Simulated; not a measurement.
**Question.** Name a neutral molecule of Al, C, N, Si and H with LUMO energy (ωB97M-V/def2-TZVPP) between 0.40 and 0.70 eV and HOMO–LUMO gap (PBE/def2-TZVPP) between 3.45 and 3.75 eV (PBE0-D4/def2-TZVP geometry).

**Answer.** `NC1=[CH][AlH][SiH2]1` (0.53 eV, 3.53 eV); `[SiH3][CH]1[NH][AlH]1` (0.60 eV, 3.48 eV); `C=[N][AlH][SiH3]` (0.47 eV, 3.47 eV); `C[N]1[AlH][SiH2]1` (0.57 eV, 3.73 eV); `C[SiH]1[NH][AlH]1` (0.66 eV, 3.52 eV); `C=C([SiH3])[NH][AlH2]` (0.44 eV, 3.46 eV). Other molecules can fit too; these were computed, each in one conformer that needn't be the lowest.

Wall-clock times of runs on species here: PBE0-D4/def2-TZVP vibrational analysis (4 runs), 2.1 to 2.9 min each. They ran on 2 threads of various Arm Neoverse and Intel Xeon processors. Shared hosts; development build.
